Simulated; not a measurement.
Saddle point of C2H11NSi, singlet (CH₇NSi ([CH3][NH][SiH3]) + CH₄ → CH₆Si ([CH3][SiH3]) + CH₅N ([CH3][NH2]); bonds formed: Si1–C8, N2–H7; bonds broken: Si1–N2, H7–C8), PBE0-D4/def2-TZVP structure:

| atom | x (Å) | y (Å) | z (Å) |
| --- | --- | --- | --- |
| Si1 | -0.9850 | -0.0508 | 0.8383 |
| N2 | -0.0513 | -0.7544 | -0.6169 |
| C3 | -0.2847 | -0.1142 | -1.9095 |
| H4 | -1.1984 | 1.4163 | 0.8241 |
| H5 | -2.3387 | -0.5393 | 0.3466 |
| H6 | -0.8629 | -0.7897 | 2.1179 |
| H7 | 0.8033 | -0.3030 | 0.0412 |
| C8 | 1.2834 | 0.5440 | 1.2673 |
| H9 | -0.0986 | -1.7673 | -0.6734 |
| H10 | -1.3314 | -0.1993 | -2.2107 |
| H11 | -0.0345 | 0.9451 | -1.8199 |
| H12 | 0.3487 | -0.5545 | -2.6808 |
| H13 | 2.0363 | -0.1846 | 1.5976 |
| H14 | 0.9106 | 1.0233 | 2.1767 |
| H15 | 1.8034 | 1.3284 | 0.7015 |

Energies are electronic, without zero-point energy. Barriers and step energies count from the start structure reached by relaxing down the imaginary mode; all methods use the PBE0-D4 structures, on which another method's saddle can fall below an end. Basis: def2-TZVPP, with def2-QZVPP for the basis limit; cores frozen in the correlated methods. B3LYP uses VWN-RPA correlation. Extrapolation: Hartree–Fock as exp(−7.88 √X), correlation as X^−2.97.

```tsv
method	barrier (kcal/mol)	step energy (kcal/mol)
SPW92	44.62	8.47
PBE-D4	52.52	8.96
BLYP-D4	58.17	10.75
r2SCAN-D4	56.72	10.17
B97M-V	61.10	9.99
PBE0-D4	56.51	9.35
B3LYP-D4	?	10.95
r2SCAN0-D4	?	10.24
BHLYP-D4	66.15	11.46
CAM-B3LYP-D4	62.63	11.19
wB97X-V	61.60	10.13
wB97M-V	?	9.86
B2PLYP	62.89	11.28
PBE-QIDH	59.79	10.24
RPA on PBE	61.79	10.46
HF	79.82	12.92
MP2	60.13	11.06
CCSD	64.43	10.63
CCSD(T)	61.49	10.36
```

Task: Fill in the withheld barriers. (Judge from chemistry; the value comes from the calculation.)

Result: By the calculation: wB97M-V 60.00; r2SCAN0-D4 59.13; B3LYP-D4 61.15 kcal/mol. Each is the energy of the saddle less that of the start structure, by the same method.

For comparison, the barrier by CCSD(T) at an estimated basis limit (MP2 extrapolated from triple and quadruple zeta, plus CCSD(T) − MP2 in triple zeta) is 61.29 kcal/mol.

No T1 diagnostic of these runs exceeds 0.011.

Labels in which every atom is bracketed show which atoms are joined, not bond orders.

For scale, one of the runs: CCSD(T)/def2-TZVPP, 289 basis functions, launched by `dft run in.yaml --threads 8 --pin off --events-out ev --progress --plain --max-ram 19148MiB`. Time: 93 s of wall clock on 8 CPU threads of an Arm Neoverse V2; the host was shared. Peak host memory: 9 GiB.
